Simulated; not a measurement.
Reactions of `NC1(F)C=C[SiH2]1`.

Program: an electronic-structure code. Geometries: PBE0-D4/def2-TZVP. ΔE: electronic, gas phase. CCSD(T)/CBS adds triple-zeta CCSD(T) − MP2 to the extrapolated MP2 energy (def2 sets, frozen cores). This one scheme is used for every species, atoms too. Double bonds are as drawn, so ΔE can hold a change between cis and trans. DFT in def2-TZVPP. B3LYP here is the variant with VWN-RPA as its local correlation; programs differ in this. No spin–orbit coupling; open shells (•) take unrestricted orbitals. Spin–orbit coupling would lower the free atoms: a little for C, F, Si. Each species was taken in one conformer, which may not be the lowest.

```
                                        reaction  CCSD/CBS(def2) (kcal/mol)  B2PLYP (kcal/mol)  B3LYP-D4 (kcal/mol)  MP2/CBS(def2) (kcal/mol)
        `NC1(F)C=C[SiH2]1` → `C=N/C(F)=C/[SiH3]`                        4.9                0.5                 -0.6                       7.1
        `NC1(F)C=C[SiH2]1` → `C=N/C([SiH3])=C\F`                       12.9                9.2                  7.7                      15.0
           `NC1(F)C=C[SiH2]1` → `C[Si](C)(F)C#N`                      -96.6              -97.6                -93.3                     -99.2
 `NC1(F)C=C[SiH2]1` + H₂ → `FC1C=C[SiH2]1` + NH₃                      -14.2              -13.5                -11.9                     -12.3
           `NC1(F)C=C[SiH2]1` → `CC[Si]1(F)C=N1`                      -48.1              -48.3                -46.1                     -50.1
           `NC1(F)C=C[SiH2]1` → `C#CN(C)[SiH2]F`                      -37.9              -39.5                -37.5                     -40.4
`NC1(F)C=C[SiH2]1` → 3 C• + F• + 6 H• + N• + Si•                     1089.3             1098.2               1111.0                    1132.8
```

(1) Give the CCSD(T)/CBS values in the same order. (Estimate.)

Largest T1 diagnostic: 0.014, for `C=N/C(F)=C/[SiH3]`.

Answers

(1) The program gave: 4.4, 12.5, -95.5, -13.0, -47.8, -36.8, 1109.4 kcal/mol.

Wall times of runs on species here (2 to 12 atoms): PBE0-D4/def2-TZVPP single point (9 runs), 0.05 to 4 s each; B3LYP-D4/def2-TZVPP single point (9 runs), 0.1 to 7 s each; PBE0-D4/def2-TZVP relaxation (9 runs), 0.15 to 57 s each; PBE0-D4/def2-TZVP vibrational analysis (5 runs), 0.15 s to 4 min each; CCSD(T)/def2-TZVPP single point (9 runs), 0.1 s to 5.4 min each. They ran on 2 to 4 threads of various AMD EPYC, Arm Neoverse and Intel Xeon processors (where recorded). Some hosts were shared, and the program was a development build.
